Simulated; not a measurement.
Computed with an electronic-structure code on PBE0-D4/def2-TZVP structures; ΔE is electronic, products minus reactants. CCSD(T)/CBS is the MP2 limit (def2-TZVPP, def2-QZVPP) plus CCSD(T) − MP2 in def2-TZVPP, frozen cores. This one scheme is used for every species. DFT in def2-TZVPP. One conformer a species, not always the lowest.

Consider the ligand exchange at a B–C bond: `BCBO` + CH₃OH → `COBO` + `BC`.

**Question.** Is it downhill or uphill in electronic energy at CCSD(T)/CBS, and by how much? (An estimate is asked.)

**Answer.** Computed: Downhill: ΔE = -122.6 kJ/mol.

**Question.** What do these levels give: PBE0-D4, r2SCAN0-D4, r2SCAN0, RPA@PBE/def2-TZVPP, CCSD/def2-TZVPP, HF/def2-QZVPP? (An estimate is asked.)

**Answer.** The program gave: PBE0-D4 -120.3, r2SCAN0-D4 -126.3, r2SCAN0 -126.6, RPA@PBE/def2-TZVPP -122.0, CCSD/def2-TZVPP -126.2, HF/def2-QZVPP -139.9 kJ/mol.

Largest T1 diagnostic among the species: 0.013.

At CCSD(T), def2-SVP lies −15.3 kJ/mol from the extrapolated value and def2-TZVPP −2.0 kJ/mol. From BLYP to BHLYP (50 % exact exchange), in def2-TZVPP and without D4, ΔE moves by −5.7 kJ/mol. In def2-TZVPP, CCSD(T) changes the Hartree–Fock value by +15.4 kJ/mol (the triples alone add +1.6 kJ/mol) and MP2 changes it by +15.3 kJ/mol.

Wall times of runs on species here (6 to 10 atoms): PBE0-D4/def2-TZVPP single point (4 runs), 1.2 to 2.3 s each; PBE0-D4/def2-TZVP vibrational analysis (4 runs), 29 to 99 s each. They ran on 2 threads of Arm Neoverse V2 (where recorded). Some hosts were shared, so the times are rough. The program was a development build.
